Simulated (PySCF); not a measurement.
Es⁺: ionisation energy

Es⁺ [Rn] 5f11 7s1 (high-spin determinant) → Es²⁺ [Rn] 5f11 (high-spin determinant), as a difference of total energies. All numbers are calculated (PySCF 2.14, scalar relativity by spin-free X2C-1e, in cc-pVDZ-X2C (9s8p6d4f1g, 100 functions)). Correlated levels: valence: [Xe] 4f14 5d10 frozen; valence and next inner shell: [Kr] 4d10 4f14 frozen. The calculations carry no spin-orbit coupling.

```tsv
method	ionisation energy (eV)
UHF	11.382
LDA	12.873
PBE	12.620
PBE0	12.371
r2SCAN	12.342
MP2 (valence)	12.346
SCS-MP2 (valence)	12.128
MP2 (valence and next inner shell)	12.408
SCS-MP2 (valence and next inner shell)	12.187
```

Question: How much does correlation contribute at MP2 (valence and next inner shell)?

Answer: 12.408 − (11.382) = 1.026 eV, measured against UHF.

Errors of the correlated levels include the incompleteness of this basis and the frozen core.

One determinant can mix LS terms or lose the atom's symmetry, so its energy needn't be that of a pure term.

For comparison: 12.2 ± 0.4 eV (semi-empirical (NIST evaluation); NIST Atomic Spectra Database, ionization energies).
